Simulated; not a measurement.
Reactions of `C[O][MgH]`.

Isolated molecules relaxed with PBE0-D4/def2-TZVP; ΔE leaves out vibrations. CBS: MP2 limit from def2 TZ/QZ plus the TZ coupled-cluster correction, frozen cores. This one scheme is used for every species, atoms too. DFT in def2-TZVPP. No spin–orbit coupling; open shells (•) take unrestricted orbitals. Spin–orbit coupling would lower the free atoms: a little for C, O. Elements past krypton have def2 core potentials. Bonds to Mg, Ta are less sure, by a few kJ/mol each and by 10 to 20 or more in all where they break to atoms, as the def2 sets lack core-valence functions. One conformer a species, not always the lowest.

| reaction | CCSD(T)/CBS(def2) (eV) |
| --- | --- |
| `C[O][MgH]` + `[OH][Ta]([OH])([OH])([F])[F]` → `C[O][Ta]([OH])([OH])([F])[F]` + `[OH][MgH]` | -0.24 |
| `C[O][MgH]` + silanol → `[MgH][O][SiH3]` + CH₃OH | ? |
| `C[O][MgH]` → H• + `C[O][Mg]`• | 3.25 |
| `C[O][MgH]` + H₂O → `[OH][MgH]` + CH₃OH | ? |
| `C[O][MgH]` → `[MgH]`• + `C[O]`• | 4.60 |
| `C[O][MgH]` + `F[C](F)F`• → `C[O][Mg]`• + trifluoromethane | ? |
| `C[O][MgH]` → C• + 4 H• + Mg (atom) + O• | 23.31 |
| `C[O][MgH]` + dimethylamine → `C[N](C)[MgH]` + CH₃OH | 0.80 |
| `C[O][MgH]` + `O[SiH2]S` → `CS[SiH2]O` + `[OH][MgH]` | -0.49 |
| `C[O][MgH]` + H₂ → `[MgH2]` + CH₃OH | 1.13 |

Q: Fill in the missing values. (An estimate is asked.)

A: the program gave: `C[O][MgH]` + silanol → `[MgH][O][SiH3]` + CH₃OH: -0.41 eV; `C[O][MgH]` + H₂O → `[OH][MgH]` + CH₃OH: +0.01 eV; `C[O][MgH]` + `F[C](F)F`• → `C[O][Mg]`• + trifluoromethane: -1.71 eV.

Largest T1 diagnostic: 0.019, for `C[O]`•.

Wall times of runs on species here (2 to 12 atoms): PBE0-D4/def2-TZVPP single point (19 runs), 0.05 to 6 s each on 2 to 4 threads, plus one NVIDIA H100 GPU for one of the runs; PBE0-D4/def2-TZVP vibrational analysis (17 runs), 0.15 s to 3 min each on 2 to 4 threads. They ran on various AMD EPYC, Arm Neoverse and Intel Xeon processors (where recorded). Some hosts and some GPUs were shared, so the times are rough. The program was a development build.
